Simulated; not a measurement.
Values are calculated unless marked as measured or tabulated.
Db4+, configuration [Xe] 4f14 5d10 5f14 6s1.5 6p6 6d1 7s0.5 (fractional occupations, a model configuration). Level of theory: scalar-relativistic Kohn-Sham, r2SCAN, spin-polarised, spherical densities, finite nucleus; open shells are filled with parallel spins first (spin-orbit coupling, left out, can overturn this in heavy ions); meta-GGA in the generalised Kohn-Sham scheme; Fermi nuclear charge, rms radius 5.96 fm (estimated from 0.836 A^(1/3) + 0.57 fm) (a radial shooting solver on a logarithmic mesh with Libxc functionals).

Radial electron density D(r) = 4 pi r^2 rho(r):

r (bohr)   D(r) (e/bohr)  spin D(r)
0.0005551          23.34    0.00390
0.0007584          33.73    0.00555
0.001028           47.37    0.00764
0.001404           65.53     0.0102
0.001903           87.20     0.0130
0.0026             112.2     0.0156
0.003523           135.9     0.0168
0.004814           154.1     0.0153
0.006524           159.9     0.0105
0.008912           151.7    0.00327
0.01208            138.8  -0.000506
0.01637            141.1    0.00690
0.02236            173.1     0.0266
0.03031            210.2     0.0384
0.04141            205.9     0.0257
0.05612            173.0     0.0320
0.07666            187.7     0.0862
0.1039             211.5     0.0442
0.1419             158.7    -0.0108
0.1924             146.4      0.144
0.2628             155.1     0.0420
0.3562             85.38      0.147
0.4866             60.69      0.249
0.6595             56.09     0.0503
0.9009             32.49      0.671
1.221              17.10      0.976
1.668              6.715      0.983
2.261              1.757      0.776
3.088             0.3398      0.286
4.186            0.03688     0.0361
5.718          0.0009740   0.000973

D(r) has 5 maxima, at r = 0.00632, 0.0344, 0.0990, 0.237, 0.549 bohr, and minima at 0.0138, 0.0613, 0.171, 0.464 bohr, inside which lie 1.80, 10.63, 30.26, 62.94 electrons.

The run behind this took 0.36 s of wall time on one thread of Intel Xeon Platinum 8559C. The host was shared, so the time is rough.
